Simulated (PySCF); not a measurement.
Compound: C4H7N2P.
Numbering: `[CH3:1][CH2:2][c:3]1[nH:4][n:5][cH:6][p:7]1` (hydrogens: H8, H9, H10 on C1; H11, H12 on C2; H13 on N4; H14 on C6)

A GFN2-xTB structure was refined with PBE0-D3(BJ)/def2-SVP geometry optimisation, gas phase in PySCF 2.14.0. Its GFN2-xTB values:

| coordinate | GFN2-xTB |
| --- | --- |
| C1–C2 | 1.531 Å |
| C1–H8 | 1.088 Å |
| C2–C3 | 1.491 Å |
| C2–H11 | 1.091 Å |
| C3–N4 | 1.348 Å |
| C3–P7 | 1.733 Å |
| N4–N5 | 1.321 Å |
| N4–H13 | 1.012 Å |
| N5–C6 | 1.305 Å |
| C6–P7 | 1.761 Å |
| C6–H14 | 1.075 Å |
| C1–C2–C3 | 110.9° |
| C2–C3–N4 | 119.9° |
| C2–C3–P7 | 129.2° |
| C3–N4–N5 | 117.4° |
| C3–P7–C6 | 86.0° |
| N4–C3–P7 | 110.8° |
| N4–N5–C6 | 109.8° |
| N5–C6–P7 | 116.0° |
| C1–C2–C3–N4 | -83° |

**Question.** How do these coordinates change at the PBE0-D3(BJ)/def2-SVP level?

**Answer.** 
```tsv
coordinate	PBE0-D3(BJ)/def2-SVP (Å or °)	change
C6–H14	1.093	+0.018
C1–H8	1.101	+0.013
C6–P7	1.772	+0.011
N5–C6	1.316	+0.011
C2–H11	1.100	+0.009
C3–P7	1.740	+0.007
N4–N5	1.326	+0.005
C2–C3	1.496	+0.005
N4–H13	1.015	+0.003
C1–C2	1.528	-0.003
C3–N4	1.349	+0.001
C1–C2–C3	113.2	+2.3
C3–N4–N5	118.9	+1.5
N4–N5–C6	108.4	-1.4
C2–C3–P7	129.9	+0.7
N4–C3–P7	110.2	-0.6
N5–C6–P7	116.4	+0.4
C2–C3–N4	119.9	0.0
C3–P7–C6	86.1	+0.1
C1–C2–C3–N4	-81	+2
```

The energy falls by 3.9 kJ/mol over 5 energy and gradient evaluations, the largest force component goes from 0.0173 to 4.0e-04 Eh/bohr, and the atoms move by 0.039 Å rms after alignment. The bond that changes most is C6–H14 (aromatic CH next to a ring nitrogen to aromatic hydrogen), which lengthens by 0.018 Å. Bonds longer at the end by more than 0.005 Å: 10 of 14; shorter: 0. Rotational constants go from 4265, 1774, 1384 to 4255, 1736, 1357 MHz.

The run used 137 basis functions and 34 SCF cycles in all. The run took 28 s on one thread of an Arm Neoverse V1, shared host with 32 logical CPUs at a one-minute load of 11, and the process peaked at 0.60 GiB of memory.

No PBE0-D3(BJ)/def2-SVP frequencies stand behind this structure, so it isn't proved a minimum. One conformer, not necessarily the lowest.

Conformer computed: `[CH3:1][CH2:2][c:3]1[nH:4][n:5][cH:6][p:7]1`: C1–C2–C3–N4 -81°.
